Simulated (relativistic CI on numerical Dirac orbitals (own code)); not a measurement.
Radial Dirac CI calculation of La⁵⁵⁺.

Command:

```sh
python run_levels.py task.json out
```

Input:

```
atom La  Z=57  charge=55  electrons=2
nucleus A=139  rms_radius_fm=4.8550
hamiltonian dirac-coulomb  breit=on  qed=on  c_scale=1
orbitals kli  potential=per-configuration
slater_scale 1
correlation none
mixing on
grid step=0.04 r_max=2.4
scf mixing=0.4 start=green max_iterations=30 tolerance=2e-08 node_fill=0.05
configurations
  1s2
  1s 2s
end
```

Output:

```
SCF 1: 1s2
 iter      energy (Ha)   residual   last orbital (Ha)
    1     -3364.677464   8.77e-01  -1700.27750
    2     -3364.762687   5.26e-01  -1685.47710
    3     -3364.810314   1.14e-03  -1663.40506
    4     -3364.810315   2.90e-04  -1663.43713
    5     -3364.810316   1.96e-07  -1663.44790
    6     -3364.810316   7.29e-08  -1663.44790
    7     -3364.810316   1.26e-11  -1663.44790
SCF 2: 1s 2s
 iter      energy (Ha)   residual   last orbital (Ha)
    1     -2119.419310   5.94e-01   -428.60760
    2     -2119.470161   3.56e-01   -424.35609
    3     -2119.496653   1.57e-03   -418.03558
    4     -2119.496719   1.84e-04   -418.02953
    5     -2119.496729   1.18e-06   -418.02844
    6     -2119.496729   1.05e-08   -418.02845
orbital energies (Ha): 1s -1663.4479
configuration averages (Ha): Dirac-Coulomb, Breit, QED
  1s2                          -3364.810316    2.561691    3.797242
  1s 2s                        -2119.496729    0.128384    2.223328
levels: no., configuration, term, J, E (cm-1), weight
   1 1s2                    1S   0                0.0  1.00
   2 1s 2s                  3S   1        272245875.7  1.00
   3 1s 2s                  1S   0        273003102.5  1.00
lowest total energy -3358.455032 Ha
end: converged
```

Against the reference input this run has: iteration limit 30, grid step 0.04. The reference run ends at -3358.455218 Ha with Breit and QED terms.
